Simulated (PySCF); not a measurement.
# How methods differ on the ionisation energy of Hs(64+)

Hs(64+) [Kr] 4d8 [4d3/2^4 4d5/2^4, M_J = 4] → Hs(65+) [Kr] 4d7 [4d3/2^4 4d5/2^3, M_J = 9/2], as a difference of total energies. Calculation: PySCF 2.14, in an uncontracted even-tempered set (15 s from 12 bohr⁻², ratio 2.8; 14 p from 16 bohr⁻², ratio 2.8; 9 d from 16 bohr⁻², ratio 2.8; 3 f from 64 bohr⁻², ratio 3); the two-component X2C-1e Hamiltonian. Correlated levels: [Ar] 3d10 frozen; the 86 highest virtual spinors dropped. "Screened" scales the spin-orbit matrix elements by Boettger's factors to mimic the two-electron term; Breit and QED terms are absent.

| method | ionisation energy (eV) |
| --- | --- |
| GHF (spin-free) | 4568.6 |
| GMP2 (spin-free) | 4569.0 |
| GHF (screened spin-orbit) | 4514.3 |
| GMP2 (screened spin-orbit) | 4514.6 |

Breit and QED terms and the two-electron picture change are absent.

The spin-free rows relax to the high-spin LS determinant and lack the spin-orbit shift.

The labels give the starting determinants; with spin-orbit coupling the two ends relaxed to ⟨J²⟩ = 20.00, ⟨L²⟩ = 13.90, ⟨S²⟩ = 2.17 and ⟨J²⟩ = 24.75, ⟨L²⟩ = 17.14, ⟨S²⟩ = 2.81.

For comparison: 4516 ± 24 eV (theoretical estimate listed by NIST; NIST Atomic Spectra Database, ionization energies).
